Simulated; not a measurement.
Pulling on the Al1–H2 bond in AlH5O (SMILES O.[AlH3]) (multiplicity 1 held, fragments rigid). Energies count from the point at 1.590 Å.
Geometry at that point (charge 0, multiplicity 1):
```xyz
7

Al    -0.698     0.356    -0.109
H     -0.936     0.859     1.380
H     -0.197     1.436    -1.171
H     -1.508    -0.891    -0.671
O      1.065    -0.612     0.225
H      1.761    -0.071     0.618
H      1.437    -1.063    -0.544
```

| level | energy at R = 5.087 Å (kJ/mol) | cost |
|---|---|---|
| U-HF/cc-pV(D+d)Z | 299.5 | - |
| R-MP2/cc-pV(D+d)Z | 510.3 | - |
| U-MP2/cc-pV(D+d)Z | 354.5 | - |
| R-SCS-MP2/cc-pV(D+d)Z | 488.5 | - |
| U-SCS-MP2/cc-pV(D+d)Z | 366.2 | - |
| R-CCSD/cc-pV(D+d)Z | 394.6 | - |
| U-CCSD/cc-pV(D+d)Z | 368.5 | - |
| R-CCSD(T)/cc-pV(D+d)Z | 321.7 | - |
| R-CCSDT/cc-pV(D+d)Z | 369.9 | - |
| R-CCSDT(Q)/cc-pV(D+d)Z | 365.4 | - |
| CASSCF(2,2)/cc-pV(D+d)Z | 334.2 | - |
| SC-NEVPT2 on CASSCF(2,2)/cc-pV(D+d)Z | 353.5 | ×1 |
| FIC-NEVPT4(SD) on CASSCF(2,2)/cc-pV(D+d)Z | 366.1 | ×1 |
| FIC-MRCISD+Q on CASSCF(2,2)/cc-pV(D+d)Z | 368.6 | ×1 |

The rows run from 299.5 (U-HF/cc-pV(D+d)Z) to 510.3 kJ/mol (R-MP2/cc-pV(D+d)Z). In cc-pV(D+d)Z the value moves R-MP2 510.3, R-CCSD 394.6, R-CCSD(T) 321.7, a shift of -188.6 from R-MP2 to R-CCSD(T). These three values reflect the failure of those methods on a closed-shell reference at a broken bond, not the bond's true energy: R-MP2 and R-CCSD end too high and R-CCSD(T) falls too low, against 365.4 for R-CCSDT(Q) and 368.6 for FIC-MRCISD+Q.

Restricted levels (R-, RO-) in cc, def2 and unpolarised 6-31G sets keep to the state of the molecule at rest. U- levels take the lowest unrestricted solution at each point, which mixes spins at long bonds. Active spaces are followed from a long bond inwards. Curves can end on different states.

Cores are frozen in the correlated methods.

Doubts at one or more of the structures used: a spin-contaminated determinant (U-HF/cc-pV(D+d)Z, U-MP2/cc-pV(D+d)Z, U-SCS-MP2/cc-pV(D+d)Z, U-CCSD/cc-pV(D+d)Z); a restricted determinant that unrestricted orbitals would lower (R-MP2/cc-pV(D+d)Z, R-SCS-MP2/cc-pV(D+d)Z, R-CCSD/cc-pV(D+d)Z, R-CCSD(T)/cc-pV(D+d)Z, R-CCSDT/cc-pV(D+d)Z, R-CCSDT(Q)/cc-pV(D+d)Z); other coupled-cluster roots lie near (R-CCSD/cc-pV(D+d)Z, R-CCSD(T)/cc-pV(D+d)Z, R-CCSDT/cc-pV(D+d)Z, R-CCSDT(Q)/cc-pV(D+d)Z); T1 above 0.05 (R-CCSD/cc-pV(D+d)Z, R-CCSD(T)/cc-pV(D+d)Z, R-CCSDT/cc-pV(D+d)Z, R-CCSDT(Q)/cc-pV(D+d)Z).

The values were computed with Gaussian orbitals. Each number belongs to the level named beside it.

Costs are rough ratios of core time to FIC-NEVPT4(SD) on CASSCF(2,2)/cc-pV(D+d)Z (about 1.5 s over the structures, on one shared machine); a dash marks a level with no comparable run of its own.
